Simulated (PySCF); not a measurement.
**Steps of a relaxation of [NoSF]−**

[NoSF]− (singlet). PySCF 2.14.0, RKS PBE0, No Stuttgart RSC 1997 with ECP60, S def2-SVP, F def2-SVP; non-relativistic Hamiltonian with scalar-relativistic core potentials where named; density fitting; no spin-orbit coupling. Origin of the start: template. Columns: position (Å) and force (eV/Å). Energies are counted from the last step; some of the 5 steps are shown. Forces carry noise of the integration grid, about 0.01 to 0.03 eV/Å.

Run from Python with OMP_NUM_THREADS=2. Where DIIS fails, smearing, a level shift and second-order steps follow.
It took 27 s on 2 threads of Arm Neoverse V2, on a shared host, from the converged density of the start.

```xyz
3
step 0  E = 0.057 eV
No   -0.1096    0.0000   -0.1592    -0.73    0.00   -0.02
S     2.1465    0.0000    0.8505     0.06    0.00    0.17
F    -2.1176    0.0000    0.7394     0.67    0.00   -0.15
```

```xyz
3
step 1  E = 0.018 eV
No   -0.1280    0.0000   -0.2020    -0.30    0.00   -0.01
S     2.1089    0.0000    0.8736    -0.05    0.00    0.07
F    -2.0616    0.0000    0.7592     0.35    0.00   -0.07
```

```xyz
3
step 3  E = 0.000 eV
No   -0.1434    0.0000   -0.2664     0.07    0.00    0.02
S     2.0440    0.0000    0.9051    -0.06    0.00   -0.02
F    -1.9812    0.0000    0.7921    -0.01    0.00    0.01
```

Question: Where does the relaxation end?

Answer: It converges at step 4 in Cs:
```xyz
3
step 4  E = 0
No   -0.1411    0.0000   -0.2693
S     2.0367    0.0000    0.9056
F    -1.9764    0.0000    0.7945
```

Question: How did the contacts change?

Answer: 
```json
{"contact": "No1–S2 (S)", "start (Å)": "2.472", "end (Å)": "2.475"}
{"contact": "No1–F3 (F)", "start (Å)": "2.200", "end (Å)": "2.121"}
```


No other spin state of this charge was computed.
